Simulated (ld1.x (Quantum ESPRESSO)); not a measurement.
**Building the TM potential for uranium (U) (PBE, scalar-relativistic).**

```json
{
  "Element": "U (Z = 92)",
  "Generator": "ld1.x (Quantum ESPRESSO) 7.5",
  "Type": "norm-conserving Troullier–Martins (Kleinman–Bylander form)",
  "Functional": "PBE",
  "Relativity": "scalar-relativistic",
  "Frozen core": "[Xe] 4f14 5d10",
  "Valence charge": "14",
  "Reference configuration": "5f3 6s2 6p6 6d1 7s2 7p0",
  "Partial waves": "6s (bound): rc 1.45 bohr; 6p (bound): rc 2.00 bohr; 6d (bound): rc 2.70 bohr; 5f (bound): rc 1.50 bohr",
  "Local potential": "the f channel",
  "Core correction": "Bessel-smoothed model core inside 1.20 bohr"
}
```

Occupied shells without a wave of their own: 7s. They enter only through the test configuration that unscreens the potential, and ld1.x also counts them in the model core charge.

All-electron outer shells of the reference configuration (PBE, scalar-relativistic, ld1.x):

```
shell  level (eV)  outermost node (bohr)  outermost maximum (bohr)
   5p     -207.22                   0.41                      0.71
   5d      -98.98                   0.43                      0.80
   6s      -47.86                   0.78                      1.35
   6p      -23.24                   0.89                      1.61
   7s       -4.23                   1.75                      3.50
   5f       -3.34                   0.44                      1.05
   6d       -2.33                   1.07                      2.41
   7p       -1.15                   2.22                      4.97
```

**Question.** Is a potential produced?

**Answer.** No. ld1.x (Quantum ESPRESSO) 7.5 stopped with "run_pseudo: Errors in PS-KS equation": the pseudo-atom solver did not find the valence states with the expected number of nodes, which is the usual sign of a ghost state. Before that it printed "Warning: n=2, l=0 expected 1 nodes, found 2".

Timing: the run behind this lasted 2.4 s of wall time on one thread (processor not recorded).
